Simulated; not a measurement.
Problem. The bohrium ion Bh4+, configuration [Rn] 5f14 6d3. Calculated with a radial shooting solver on a logarithmic mesh with Libxc functionals: scalar-relativistic Kohn-Sham, SCAN, spin-polarised, spherical densities, finite nucleus; open shells are filled with parallel spins first (spin-orbit coupling, left out, can overturn this in heavy ions); meta-GGA in the generalised Kohn-Sham scheme; Fermi nuclear charge, rms radius 5.97 fm (estimated from 0.836 A^(1/3) + 0.57 fm). Some entries of the table are withheld. Estimate them.

orbital,occ.,eigenvalue (hartree),<r^2> (bohr^2),<1/r> (bohr^-1)
1s up,1,-6250.044,0.0001649,166.9
1s down,1,-6250.044,0.0001649,166.9
2s up,1,-1247.129,0.002410,39.45
2s down,1,-1247.126,0.002410,39.45
2p up,3,-966.6946,0.002396,29.47
2p down,3,-966.6921,0.002396,29.47
3s up,1,-331.5183,0.01557,14.22
3s down,1,-331.5174,0.01557,14.22
3p up,3,-255.9512,0.01807,11.51
3p down,3,-255.9501,0.01807,11.51
3d up,5,-205.3284,0.01534,10.43
3d down,5,-205.3262,0.01534,10.43
4s up,1,-93.46769,0.06989,6.223
4s down,1,-93.46396,0.06990,6.223
4p up,3,-68.91814,0.08611,5.198
4p down,3,-68.91545,0.08611,5.198
4d up,5,-49.54121,0.09301,4.664
4d down,5,-49.53786,0.09301,4.664
4f up,7,-30.91175,0.08555,4.311
4f down,7,-30.90827,0.08554,4.312
5s up,1,-24.11269,0.2765,2.912
5s down,1,-24.10118,0.2766,2.912
5p up,3,-16.10361,0.3630,2.431
5p down,3,-16.09570,0.3632,2.431
5d up,5,-9.20342,0.4752,(1)
5d down,5,-9.19706,0.4746,(2)
6s up,1,-5.11050,1.245,(3)
6s down,1,-5.06968,1.234,(4)
6p up,3,-3.15404,1.946,0.9804
6p down,3,-3.08769,1.913,0.9891
5f up,7,-2.88828,0.8076,1.579
5f down,7,-2.87088,0.7952,1.586
6d up,3,-1.60120,3.680,0.6955

Solution. 
(1) 5d up <1/r> (bohr^-1): 2.067
(2) 5d down <1/r> (bohr^-1): 2.067
(3) 6s up <1/r> (bohr^-1): 1.272
(4) 6s down <1/r> (bohr^-1): 1.280

The calculation behind this took 0.34 s (wall time) on one thread (processor not recorded).
